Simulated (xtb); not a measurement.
HfO₂, triplet, at a GFN2-xTB geometry (such geometries of metal compounds can be far from the true shape) (the triplet is an excited state: the molecule's ground state is a closed-shell singlet).

Here is a job for xtb.
```
$ xtb mol.xyz --gfn 2 --uhf 2 --alpb dmf --json

# file mol.xyz
3

Hf     0.04722398    -0.00054983     0.05578566
O      1.10121645     0.29859966    -1.36021799
O     -1.52623229    -0.29365116     0.85814707
```

**Question.** Estimate the partial charges in atom order that GFN2-xTB with ALPB(dmf) run with xtb returns for this input.

**Answer.** Hf1 0.82, O2 -0.41, O3 -0.41

**Question.** What is the computed total energy (GFN2-xTB with ALPB(dmf))?

**Answer.** -9.456119 Ha
